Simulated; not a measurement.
All-electron atom: Bk44+ in [Kr] 4d10 4f7.

Calculated with a radial shooting solver on a logarithmic mesh with Libxc functionals: Dirac Kohn-Sham, PBE, spin-unpolarised, spherical densities, finite nucleus; open shells fill j = l - 1/2 first; Fermi nuclear charge, rms radius 5.82 fm (estimated from 0.836 A^(1/3) + 0.57 fm).

Energy parts (hartree):
total: -31027.8124
kinetic: 39388.1238
electron-nucleus: -77564.9974
Hartree: 7602.0257
exchange-correlation: -452.9646

Orbitals (lengths in bohr, moments of r in powers of bohr; <r^-3> diverges for s and p1/2; r(90%) holds 90 % of the orbital's charge):
orbital  occ.  eigenvalue (hartree)  r(90%)      <r^2>      <r>  <r^-3>
1s1/2       2             -4907.823  0.0235  0.0002249  0.01260       -
2s1/2       2             -990.0286  0.0827   0.003280  0.05202       -
2p1/2       2             -960.0118  0.0712   0.002228  0.04175       -
2p3/2       4             -776.2915  0.0857   0.003385  0.05268   42940
3s1/2       2             -303.0815   0.200    0.02111   0.1353       -
3p1/2       2             -289.2197   0.192    0.01882   0.1266       -
3p3/2       4             -245.9137   0.218    0.02471   0.1458   11030
3d3/2       4             -224.0877   0.195    0.01839   0.1253    1971
3d5/2       6             -215.5545   0.202    0.01993   0.1308    1469
4s1/2       2             -123.6691   0.405    0.09101   0.2839       -
4p1/2       2             -117.2937   0.404    0.08919   0.2799       -
4p3/2       4             -104.5289   0.448     0.1105   0.3122    3352
4d3/2       4             -94.50610   0.443     0.1048   0.3023   585.5
4d5/2       6             -92.07558   0.455     0.1108   0.3111   427.4
4f5/2       6             -79.43915   0.429    0.09309   0.2857   115.1
4f7/2       1             -78.71614   0.434    0.09550   0.2896   107.5
5s1/2       0             -65.72490   0.715     0.2951   0.5140       -
5p1/2       0             -62.76693   0.724     0.3006   0.5178       -
5p3/2       0             -57.91456   0.782     0.3529   0.5613    1316

The highest occupied level is 4f7/2 at -2142.0 eV. The electron density at the nucleus is 9.433e+06 e/bohr^3.

The calculation behind this took 0.13 s on one thread (processor not recorded).
